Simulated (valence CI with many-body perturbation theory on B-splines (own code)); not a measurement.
**Energy levels of Bh XCII**

Method: configuration interaction combined with many-body perturbation theory (CI+MBPT): six valence electrons over a frozen Dirac-Fock core [Ne], a basis of 9 s, 9 p, 8 d, 6 f, 3 g, 1 h functions for each j, with the one-electron correlation potential Σ1, the two-electron term Σ2, the three-electron term Σ3, Breit, model QED; selected CI, second order for the rest, scaled by the run's own slope (own B-spline code, finite nucleus).

No measured spectrum was set against this ion. As an estimate, large intervals hold to a few tenths of a per cent, small ones and those within an open d or f shell to about a per cent. Among the levels kept, up to 1500 cm⁻¹ of a level comes from second order outside the variational space, and about a tenth of that is noise between levels of different J, which matters for small intervals.

Levels 1 to 45 of 52, with energies above the lowest level, (3s^2 3p1/2^2 3p3/2^2) J=2. "Leading %" is the weight of the configuration and term that name the level; weights of strongly mixed levels are sums over their largest components and can fall short, so below about 35 % the name and the second component can differ from the true leading terms, or belong to a minority configuration. In the jj column 3d3/2^4 stands for four electrons in 3d with j = 3/2. Lifetimes count E1, E2, E3, M1 and M2 decay at the calculated energies, and are blank where another channel may lead or the interval is too uncertain; long ones can be off by a factor of two.

```tsv
No.	Configuration	Term	J	E (eV)	Leading %	Lifetime	Second component	Leading jj
1	3s2 3p4	3P	2	0.0	67		33 % 3s2 3p4 1D	3s^2 3p1/2^2 3p3/2^2 (100 %)
2	3s2 3p4	1S	0	32.3	66	33.6 ms	34 % 3s2 3p4 3P	3s^2 3p1/2^2 3p3/2^2 (100 %)
3	3s2 3p3 3d	3D°	2	381.9	33	41.0 ps	19 % 3s2 3p3 3d 3F°	3s^2 3p1/2^2 3p3/2 3d3/2 (100 %)
4	3s2 3p3 3d	3F°	3	395.9	27	98.7 ps	22 % 3s2 3p3 3d 3G°	3s^2 3p1/2^2 3p3/2 3d3/2 (100 %)
5	3s2 3p3 3d	3D°	1	396.9	36	18.4 ps	27 % 3s2 3p3 3d 3P°	3s^2 3p1/2^2 3p3/2 3d3/2 (100 %)
6	3s2 3p3 3d	3P°	0	397.6	66	138 ms	23 % 3s2 3p3 3d 5D°	3s^2 3p1/2^2 3p3/2 3d3/2 (100 %)
7	3s2 3p2 3d2	3F	2	780.6	41	14.0 ps	20 % 3s2 3p2 3d2 5G	3s^2 3p1/2^2 3d3/2^2 (100 %)
8	3s2 3p2 3d2	3P	0	823.3	59	10.1 ps	24 % 3s2 3p2 3d2 5D	3s^2 3p1/2^2 3d3/2^2 (100 %)
9	3s2 3p3 3d	3F°	4	824.2	52	2.25 ns	23 % 3s2 3p3 3d 5D°	3s^2 3p1/2^2 3p3/2 3d5/2 (100 %)
10	3s2 3p3 3d	3D°	2	839.8	34	627 fs	22 % 3s2 3p3 3d 1D°	3s^2 3p1/2^2 3p3/2 3d5/2 (100 %)
11	3s2 3p3 3d	3D°	3	866.5	48	235 fs	15 % 3s2 3p3 3d 3F°	3s^2 3p1/2^2 3p3/2 3d5/2 (100 %)
12	3s2 3p3 3d	3D°	1	886.2	31	363 fs	29 % 3s2 3p3 3d 3P°	3s^2 3p1/2^2 3p3/2 3d5/2 (100 %)
13	3s2 3p2 3d2	3F	3	1233.0	34	410 fs	19 % 3s2 3p2 3d2 5G	3s^2 3p1/2^2 3d3/2 3d5/2 (100 %)
14	3s2 3p2 3d2	3P	2	1250.3	23	384 fs	19 % 3s2 3p2 3d2 3F	3s^2 3p1/2^2 3d3/2 3d5/2 (100 %)
15	3s2 3p2 3d2	1G	4	1255.3	27	380 fs	21 % 3s2 3p2 3d2 3H	3s^2 3p1/2^2 3d3/2 3d5/2 (100 %)
16	3s2 3p2 3d2	3P	1	1260.7	38	369 fs	29 % 3s2 3p2 3d2 5D	3s^2 3p1/2^2 3d3/2 3d5/2 (100 %)
17	3s2 3p2 3d2	3F	4	1698.2	35	208 fs	13 % 3s2 3p2 3d2 5D	3s^2 3p1/2^2 3d5/2^2 (100 %)
18	3s2 3p2 3d2	3P	2	1714.9	23	190 fs	16 % 3s2 3p2 3d2 1D	3s^2 3p1/2^2 3d5/2^2 (100 %)
19	3s2 3p2 3d2	3P	0	1756.3	62	175 fs	21 % 3s2 3p2 3d2 1S	3s^2 3p1/2^2 3d5/2^2 (100 %)
20	3s2 3p4	3P	1	2280.5	100	7.27 ps		3s^2 3p1/2 3p3/2^3 (100 %)
21	3s2 3p4	1D	2	2293.2	67	7.31 ps	33 % 3s2 3p4 3P	3s^2 3p1/2 3p3/2^3 (99 %)
22	3s 3p5	3P°	2	2616.4	79	44.2 fs	8 % 3s2 3p3 3d 3D°	3s 3p1/2^2 3p3/2^3 (79 %)
23	3s2 3p3 3d	5D°	1	2632.1	34	128 fs	16 % 3s 3p5 1P°	3s^2 3p1/2 3p3/2^2 3d3/2 (75 %)
24	3s2 3p3 3d	3F°	2	2644.3	40	2.75 ps	31 % 3s2 3p3 3d 5D°	3s^2 3p1/2 3p3/2^2 3d3/2 (95 %)
25	3s2 3p3 3d	5D°	0	2646.8	55	7.09 ps	24 % 3s2 3p3 3d 3P°	3s^2 3p1/2 3p3/2^2 3d3/2 (100 %)
26	3s2 3p3 3d	3G°	3	2654.9	38	714 fs	25 % 3s2 3p3 3d 3F°	3s^2 3p1/2 3p3/2^2 3d3/2 (100 %)
27	3s2 3p3 3d	3D°	1	2658.4	26	58.3 fs	22 % 3s 3p5 1P°	3s^2 3p1/2 3p3/2^2 3d3/2 (65 %)
28	3s2 3p3 3d	3G°	4	2663.4	50	33.8 ps	39 % 3s2 3p3 3d 1G°	3s^2 3p1/2 3p3/2^2 3d3/2 (100 %)
29	3s2 3p3 3d	3F°	2	2689.5	69	207 fs	18 % 3s2 3p3 3d 1D°	3s^2 3p1/2 3p3/2^2 3d3/2 (98 %)
30	3s2 3p3 3d	3D°	3	2714.4	32	11.2 fs	27 % 3s2 3p3 3d 1F°	3s^2 3p1/2 3p3/2^2 3d3/2 (99 %)
31	3s2 3p3 3d	3D°	2	2732.9	31	6.71 fs	22 % 3s2 3p3 3d 3P°	3s^2 3p1/2 3p3/2^2 3d3/2 (85 %)
32	3s2 3p3 3d	3P°	1	2744.2	26	8.64 fs	22 % 3s2 3p3 3d 3D°	3s^2 3p1/2 3p3/2^2 3d3/2 (92 %)
33	3s2 3p3 3d	3D°	1	2768.9	23	4.08 fs	22 % 3s 3p5 1P°	3s^2 3p1/2 3p3/2^2 3d3/2 (66 %)
34	3s 3p4 3d	5D	2	2975.3	30	105 fs	23 % 3s 3p4 3d 3D	3s 3p1/2^2 3p3/2^2 3d3/2 (93 %)
35	3s 3p4 3d	5P	1	2981.0	35	76.1 fs	19 % 3s 3p4 3d 5D	3s 3p1/2^2 3p3/2^2 3d3/2 (93 %)
36	3s 3p4 3d	5D	3	2991.3	27	66.5 fs	15 % 3s 3p4 3d 3F	3s 3p1/2^2 3p3/2^2 3d3/2 (96 %)
37	3s 3p4 3d	3F	4	2996.6	37	68.0 fs	22 % 3s 3p4 3d 5F	3s 3p1/2^2 3p3/2^2 3d3/2 (92 %)
38	3s 3p4 3d	3D	1	3016.5	13	53.0 fs	11 % 3s 3p4 3d 5P	3s 3p1/2^2 3p3/2^2 3d3/2 (58 %)
39	3s2 3p2 3d2	5G	2	3020.0	20	161 fs	10 % 3s2 3p2 3d2 5F	3s^2 3p1/2 3p3/2 3d3/2^2 (70 %)
40	3s 3p4 3d	3D	1	3033.3	31	104 fs	26 % 3s2 3p2 3d2 5F	3s^2 3p1/2 3p3/2 3d3/2^2 (50 %)
41	3s2 3p2 3d2	3G	3	3034.6	18	52.8 fs	13 % 3s 3p4 3d 3G	3s^2 3p1/2 3p3/2 3d3/2^2 (55 %)
42	3s 3p4 3d	3P	0	3035.6	53	44.7 fs	12 % 3s2 3p2 3d2 3P	3s 3p1/2^2 3p3/2^2 3d3/2 (70 %)
43	3s 3p4 3d	3D	2	3048.7	28	40.1 fs	15 % 3s 3p4 3d 1D	3s 3p1/2^2 3p3/2^2 3d3/2 (80 %)
44	3s2 3p2 3d2	3H	4	3058.9	36	29.7 fs	17 % 3s2 3p2 3d2 1G	3s^2 3p1/2 3p3/2 3d3/2^2 (93 %)
45	3s2 3p2 3d2	5G	3	3060.1	20	11.4 fs	14 % 3s2 3p2 3d2 3F	3s^2 3p1/2 3p3/2 3d3/2^2 (66 %)
```

The ionisation energy to 3s2 3p3 2P°_3/2 of the next ion comes out as 14312 eV (NIST: 14300 ± 300 eV (theoretical)). All 52 levels together are meant to be complete up to 3111.0 eV.

Cost: the calculation behind this needed 5.7 min (wall time) on one thread of Intel Xeon at 2.3 GHz. The host was shared with other jobs, which can slow a run.
